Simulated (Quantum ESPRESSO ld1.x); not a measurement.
The numbers below are computed, except where a source is named.
The aim is neutral curium in [Rn] 5f7 6d1 7s2. What will ld1.x (Quantum ESPRESSO 7.5) do with this input?

```
 &input
    zed=96.0,
    iswitch=1,
    rel=2,
    dft='PBE',
    config='[Rn] 5f7 6d1 7s2',
    verbosity='high',
    lsmall=.true.,
    dx=0.001,
    prefix='ld1',
    max_out_wfc=37,
    file_charge='ld1.rho',
 /
```

Answer. Refused. The program stops in do_mesh with "ndmx is too small": the mesh holds 3500 points at most, so dx, xmin and rmax must fit that.

Output (excerpt):

```
     Program LD1 v.7.5 starts

 %%%%%%%%%%%%%%%%%%%%%%%%%%%%%%%%%%%%%%%%%%%%%%%%%%%%%%%%%%%%%%%%%%%%%%%%%%%%%%
     Error in routine do_mesh (1):
     ndmx is too small
 %%%%%%%%%%%%%%%%%%%%%%%%%%%%%%%%%%%%%%%%%%%%%%%%%%%%%%%%%%%%%%%%%%%%%%%%%%%%%%

     stopping ...
```

Run on one thread of a shared host, so times are rough (Intel(R) Xeon(R) Processor @ 2.60GHz): 0.48 s of CPU time, 0.51 s wall.
